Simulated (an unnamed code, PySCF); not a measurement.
Isomers of C2H4BN. Gas-phase values, no solvent. One relaxed conformer stands for each flexible species; it need not be the lowest. Strings in code marks are SMILES.

Quantity: electronic energy of isomers of C2H4BN relative to `C=CB=N`, in kJ/mol. The restricted reference of `CB=C=N`, `[H]/N=C\B=C` and `[H]/B=C/N=C` is unstable towards unrestricted orbitals.

Level 1: frozen-core MP2/cc-pVTZ // CAM-B3LYP-D3(BJ)/def2-TZVP (unnamed code)
Level 2: B3LYP/3-21G // CAM-B3LYP-D3(BJ)/def2-TZVP (PySCF)
Level 3: M06-2X/6-31G* // CAM-B3LYP-D3(BJ)/def2-TZVP (PySCF)
Level 4: HF/6-31G* // CAM-B3LYP-D3(BJ)/def2-TZVP (PySCF)

```tsv
species	level 1	level 2	level 3	level 4
`[H]/N=C\B=C`	228.8	245.8	217.5	217.6
`B=NC=C`	37.31	38.19	15.59	25.48
`BNC#C`	118.7	123.2	104.6	100.6
`BC#CN`	179.0	158.6	160.8	154.8
`[H]/B=C/N=C`	290.2	306.0	255.9	258.0
`CBC#N`	10.11	32.51	-0.86	-31.49
`NC1=CB1`	117.4	152.0	91.8	107.1
`CB=C=N`	263.3	257.0	239.7	249.5
```
